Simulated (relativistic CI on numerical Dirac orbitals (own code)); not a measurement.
## Inner-shell lines of Rf⁸⁸⁺

These numbers are calculated, not measured: Dirac-Coulomb-Breit CI, orbitals from a KLI potential per configuration, a model potential for QED, unscaled Slater integrals (own radial code, finite nucleus).

Configuration list (outside the closed core 1s2 2s2): 2p6 3s2 3p4, 2p5 3s2 3p4 3d, 2p5 3s2 3p4 4s, 2p5 3s2 3p4 4d, 2p5 3s 3p5 3d, 2p5 3s 3p5 4d, 2p5 3s 3p5 4s. Levels of other configurations are missing.

The table holds the strongest lines. The upper levels have an inner-shell vacancy. Auger decay, open to those above the ionisation limit, is not computed, and radiative decays to configurations outside the model are missing too. Absolute energies can be off by a few tenths of a per cent, so close lines can change order. LS names give the leading component, which can be well under half, for lower levels too. Brackets number the levels in order of energy.

| λ (Å) | Upper | Lower | A (s⁻¹) | gA (s⁻¹) |
| --- | --- | --- | --- | --- |
| 0.661121 | 2p5 3s2 3p4 3d 3D°_3 [32] | 2p6 3s2 3p4 3P_2 [1] | 3.72e+15 | 2.61e+16 |
| 0.660137 | 2p5 3s2 3p4 3d 1F°_3 [112] | 2p6 3s2 3p4 1D_2 [4] | 5.57e+15 | 3.90e+16 |
| 0.660049 | 2p5 3s2 3p4 3d 3D°_3 [38] | 2p6 3s2 3p4 3P_2 [1] | 3.49e+15 | 2.45e+16 |
| 0.660016 | 2p5 3s2 3p4 3d 3P°_2 [108] | 2p6 3s2 3p4 3P_1 [3] | 6.93e+15 | 3.46e+16 |
| 0.659846 | 2p5 3s2 3p4 3d 1P°_1 [43] | 2p6 3s2 3p4 1S_0 [2] | 9.82e+15 | 2.94e+16 |
| 0.659549 | 2p5 3s2 3p4 3d 3P°_2 [40] | 2p6 3s2 3p4 3P_2 [1] | 9.23e+15 | 4.61e+16 |
| 0.659371 | 2p5 3s2 3p4 3d 3S°_1 [41] | 2p6 3s2 3p4 3P_2 [1] | 9.42e+15 | 2.83e+16 |
| 0.659311 | 2p5 3s2 3p4 3d 1D°_2 [115] | 2p6 3s2 3p4 1D_2 [4] | 6.67e+15 | 3.34e+16 |
| 0.659167 | 2p5 3s2 3p4 3d 3S°_1 [114] | 2p6 3s2 3p4 3P_1 [3] | 9.15e+15 | 2.75e+16 |
| 0.658812 | 2p5 3s2 3p4 3d 3P°_1 [119] | 2p6 3s2 3p4 1D_2 [4] | 6.10e+15 | 1.83e+16 |
| 0.658732 | 2p5 3s2 3p4 3d 1D°_2 [121] | 2p6 3s2 3p4 1D_2 [4] | 2.14e+15 | 1.07e+16 |
| 0.658719 | 2p5 3s2 3p4 3d 3D°_1 [175] | 2p6 3s2 3p4 3P_0 [5] | 1.08e+16 | 3.24e+16 |
| 0.658341 | 2p5 3s2 3p4 3d 3F°_3 [123] | 2p6 3s2 3p4 1D_2 [4] | 4.20e+15 | 2.94e+16 |
| 0.658238 | 2p5 3s2 3p4 3d 3D°_3 [44] | 2p6 3s2 3p4 3P_2 [1] | 2.48e+15 | 1.73e+16 |
| 0.658062 | 2p5 3s2 3p4 3d 3P°_2 [122] | 2p6 3s2 3p4 3P_1 [3] | 2.05e+15 | 1.02e+16 |
| 0.508548 | 2p5 3s2 3p4 4d 3D°_3 [231] | 2p6 3s2 3p4 3P_2 [1] | 1.96e+15 | 1.37e+16 |
| 0.508437 | 2p5 3s2 3p4 4d 3P°_2 [232] | 2p6 3s2 3p4 3P_2 [1] | 2.81e+15 | 1.41e+16 |
| 0.50838 | 2p5 3s2 3p4 4d 3P°_1 [233] | 2p6 3s2 3p4 3P_2 [1] | 3.33e+15 | 1.00e+16 |
| 0.508275 | 2p5 3s2 3p4 4d 1P°_1 [237] | 2p6 3s2 3p4 1S_0 [2] | 2.71e+15 | 8.12e+15 |
| 0.507 | 2p5 3s2 3p4 4d 1F°_3 [342] | 2p6 3s2 3p4 1D_2 [4] | 1.83e+15 | 1.28e+16 |
| 0.506979 | 2p5 3s2 3p4 4d 1D°_2 [343] | 2p6 3s2 3p4 1D_2 [4] | 1.96e+15 | 9.79e+15 |
| 0.506848 | 2p5 3s2 3p4 4d 3D°_3 [240] | 2p6 3s2 3p4 3P_2 [1] | 1.30e+15 | 9.10e+15 |
| 0.506693 | 2p5 3s2 3p4 4d 3D°_1 [477] | 2p6 3s2 3p4 3P_0 [5] | 3.48e+15 | 1.04e+16 |
| 0.484406 | 2p5 3s2 3p4 3d 3D°_2 [416] | 2p6 3s2 3p4 1D_2 [4] | 1.72e+15 | 8.59e+15 |
| 0.484332 | 2p5 3s2 3p4 3d 3P°_2 [275] | 2p6 3s2 3p4 3P_2 [1] | 6.18e+15 | 3.09e+16 |
| 0.48433 | 2p5 3s2 3p4 3d 3P°_1 [276] | 2p6 3s2 3p4 3P_2 [1] | 6.92e+15 | 2.07e+16 |
| 0.484304 | 2p5 3s2 3p4 3d 3G°_3 [417] | 2p6 3s2 3p4 1D_2 [4] | 5.81e+15 | 4.07e+16 |
| 0.484289 | 2p5 3s2 3p4 3d 3D°_1 [415] | 2p6 3s2 3p4 3P_1 [3] | 4.59e+15 | 1.38e+16 |
| 0.484236 | 2p5 3s2 3p4 3d 3D°_3 [277] | 2p6 3s2 3p4 3P_2 [1] | 7.50e+15 | 5.25e+16 |
| 0.484218 | 2p5 3s2 3p4 3d 3D°_1 [279] | 2p6 3s2 3p4 1S_0 [2] | 7.09e+15 | 2.13e+16 |
| 0.484156 | 2p5 3s2 3p4 3d 3D°_2 [416] | 2p6 3s2 3p4 3P_1 [3] | 4.48e+15 | 2.24e+16 |
| 0.483716 | 2p5 3s2 3p4 3d 3P°_1 [418] | 2p6 3s2 3p4 1D_2 [4] | 5.43e+15 | 1.63e+16 |
| 0.483697 | 2p5 3s2 3p4 3d 3P°_2 [419] | 2p6 3s2 3p4 1D_2 [4] | 4.91e+15 | 2.46e+16 |
| 0.483447 | 2p5 3s2 3p4 3d 3P°_2 [419] | 2p6 3s2 3p4 3P_1 [3] | 2.51e+15 | 1.25e+16 |
| 0.482857 | 2p5 3s2 3p4 3d 3F°_3 [421] | 2p6 3s2 3p4 1D_2 [4] | 1.67e+15 | 1.17e+16 |

The run behind this took 2.5 s on one thread (processor not recorded).
